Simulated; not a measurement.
Species: Bi II. Configuration: [Xe] 4f14 5d9 6s2 6p2 7s1 (not the ground configuration). Method: Dirac Kohn-Sham, PBE, spin-unpolarised, spherical densities, point nucleus; open shells are shared between the two j in proportion to 2j + 1; computed with a radial shooting solver on a logarithmic mesh with Libxc functionals.

X-ray form factor f0, the Fourier transform of the density (f0(0) = 82):

| sin(theta)/lambda (1/angstrom) | f0 (electrons) |
|---|---|
| 0.05 | 80.613 |
| 0.1 | 77.484 |
| 0.15 | 73.823 |
| 0.2 | 69.965 |
| 0.25 | 66.079 |
| 0.3 | 62.333 |
| 0.4 | 55.538 |
| 0.5 | 49.709 |
| 0.6 | 44.749 |
| 0.8 | 36.866 |
| 1 | 30.769 |
| 1.25 | 24.805 |
| 1.5 | 20.455 |
| 2 | 15.527 |

The calculation behind this took 0.26 s (wall time) on one thread (processor not recorded).
